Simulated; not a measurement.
Bk V, 93 electrons, occupied as [Rn] 5f7. Calculated with a radial shooting solver on a logarithmic mesh with Libxc functionals: scalar-relativistic Kohn-Sham, r2SCAN, spin-polarised, spherical densities, finite nucleus; open shells are filled with parallel spins first (spin-orbit coupling, left out, can overturn this in heavy ions); meta-GGA in the generalised Kohn-Sham scheme; Fermi nuclear charge, rms radius 5.82 fm (estimated from 0.836 A^(1/3) + 0.57 fm).

Normalised radial functions P(r) = r R(r), r in bohr:

r,6d up
0.0005166,0.0000
0.0006014,0.0000
0.0007001,0.0000
0.0008085,0.0000
0.0009412,0.0000
0.001096,0.0000
0.001276,0.0000
0.001485,0.0000
0.001729,0.0001
0.001997,0.0001
0.002324,0.0001
0.002706,0.0002
0.00315,0.0003
0.003667,0.0004
0.004269,0.0006
0.00493,0.0008
0.00574,0.0012
0.006682,0.0018
0.007779,0.0027
0.009056,0.0039
0.01054,0.0057
0.01218,0.0081
0.01417,0.0117
0.0165,0.0167
0.01921,0.0235
0.02236,0.0328
0.02583,0.0443
0.03007,0.0598
0.035,0.0789
0.04075,0.1014
0.04744,0.1262
0.05523,0.1511
0.06378,0.1714
0.07425,0.1842
0.08644,0.1820
0.1006,0.1581
0.1171,0.1082
0.1364,0.0325
0.1575,-0.0561
0.1834,-0.1522
0.2135,-0.2279
0.2485,-0.2577
0.2893,-0.2223
0.3341,-0.1250
0.3889,0.0290
0.4528,0.1997
0.5271,0.3381
0.6137,0.3973
0.7144,0.3486
0.825,0.2031
0.9605,-0.0271
1.118,-0.2888
1.302,-0.5296
1.515,-0.7058
1.764,-0.7900
2.037,-0.7796
2.372,-0.6886
2.761,-0.5451
3.215,-0.3855
3.742,-0.2397
4.357,-0.1290
5.031,-0.0618
5.857,-0.0237
6.819,-0.0073

6d up (empty): eigenvalue -34.641 eV, 3 radial nodes at r = 0.144, 0.379, 0.945 bohr, <r> = 2.12 bohr, 90 % of the charge inside 3.09 bohr.

Run time: the calculation behind this needed 0.4 s on one thread (processor not recorded).
